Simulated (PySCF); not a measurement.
Species: C6H10O.
Geometry (GFN2-xTB, Å), atoms numbered from 1 in this order:
```xyz
17
C6H10O angstrom
O      2.4989   -0.5994   -1.0512
C      1.7824   -1.0605    0.0786
C      0.4711   -0.3582    0.2461
C      0.0854    0.4074    1.2567
C     -1.2987    0.9489    1.0608
C     -1.5907    0.6509   -0.4201
C     -0.5954   -0.4519   -0.8125
H      2.6088    0.3546   -0.9710
H      2.3870   -0.9456    0.9900
H      1.6207   -2.1272   -0.1034
H      0.6527    0.6129    2.1487
H     -1.3613    2.0136    1.2896
H     -1.9982    0.4282    1.7212
H     -1.4020    1.5446   -1.0164
H     -2.6240    0.3513   -0.5835
H     -0.1861   -0.3152   -1.8134
H     -1.0577   -1.4425   -0.7780
```

Method used: TDDFT PBE0/def2-SVPD, vertical, gas phase, core orbitals frozen in the response (PySCF 2.14.0, density-fitted response routines).

Transition dipole moments from the ground state, in atomic units and in the frame of the coordinates above (overall signs are arbitrary), for the states with f of 0.002 or more among the lowest 6:

```json
{"state": "S1", "E (hartree)": "0.2362", "μx": "-0.412", "μy": "0.104", "μz": "0.397"}
{"state": "S2", "E (hartree)": "0.2477", "μx": "0.610", "μy": "-0.511", "μz": "-0.543"}
{"state": "S3", "E (hartree)": "0.2498", "μx": "-0.303", "μy": "0.440", "μz": "0.538"}
{"state": "S4", "E (hartree)": "0.2620", "μx": "-0.269", "μy": "-0.409", "μz": "-0.250"}
{"state": "S5", "E (hartree)": "0.2676", "μx": "-0.133", "μy": "-0.058", "μz": "-0.060"}
{"state": "S6", "E (hartree)": "0.2704", "μx": "0.084", "μy": "0.191", "μz": "0.090"}
```

Task: Work out the oscillator strengths.

Result: f = (2/3) ΔE |μ|² with ΔE in hartree (27.2114 eV).

```tsv
state	|μ|² (au)	|μ| (D)	f
S1	0.339	1.48	0.053
S2	0.927	2.45	0.153
S3	0.574	1.93	0.096
S4	0.302	1.40	0.053
S5	0.025	0.40	0.004
S6	0.052	0.58	0.009
```

Task: What angle do the transition dipoles of S1 and S3 make?

Result: |cos θ| = |μa·μb| / (|μa| |μb|) = 0.87, so θ ≈ 29° (taken between 0 and 90°, since the signs are arbitrary).

Task: What peak molar absorption coefficient would the strongest computed level give as a lone Gaussian band 0.3 eV wide at half height?

Result: ε(max) = 2.175×10⁸ f / FWHM, with the width in cm⁻¹. S2: 2.175×10⁸ × 0.1531 / 2420 ≈ 14000 L mol⁻¹ cm⁻¹.

Time: 44 s of wall time. Hardware: an x86-64 server with one thread, no GPU (shared host).

One conformer stands for the species.
